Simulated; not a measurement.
All-electron atom: Ru IV in [Ar] 3d10 4s1.5 4p6 4d5 5p0.5 (fractional occupations, a model configuration).

Calculated with a radial shooting solver on a logarithmic mesh with Libxc functionals: scalar-relativistic Kohn-Sham, PBE, spin-unpolarised, spherical densities, finite nucleus; Fermi nuclear charge, rms radius 4.4809 fm.

Energy parts (eV):
total: -123184.704
kinetic: 127383.469
electron-nucleus: -295552.331
Hartree: 48576.998
exchange-correlation: -3592.839

Orbitals (lengths in bohr, moments of r in powers of bohr; <r^-3> diverges for s and p1/2; r(90%) holds 90 % of the orbital's charge):
orbital,occ.,eigenvalue (eV),r(90%),<r^-3>,<1/r>,<r>
1s,2,-21978.13,0.0599,-,45.87,0.03344
2s,2,-3195.285,0.225,-,10.37,0.1457
2p,6,-2866.084,0.207,3000,10.06,0.1270
3s,2,-596.3066,0.594,-,3.596,0.4026
3p,6,-488.0985,0.607,515.1,3.424,0.4028
3d,10,-314.0141,0.611,69.43,3.196,0.3838
4s,1.5,-115.1657,1.46,-,1.363,1.005
4p,6,-84.5670,1.62,82.75,1.227,1.099
4d,5,-40.4694,2.16,7.199,0.9420,1.401
5p,0.5,-23.2452,4.15,11.98,0.4470,2.888

The highest occupied level is 5p at -23.245 eV. Summed over all electrons, <r^2> = 29.60 bohr^2, which gives a Langevin (diamagnetic) susceptibility term of -23.4 x 10^-6 cm^3/mol.

Cost: the run behind this took 0.17 s on one thread (processor not recorded).
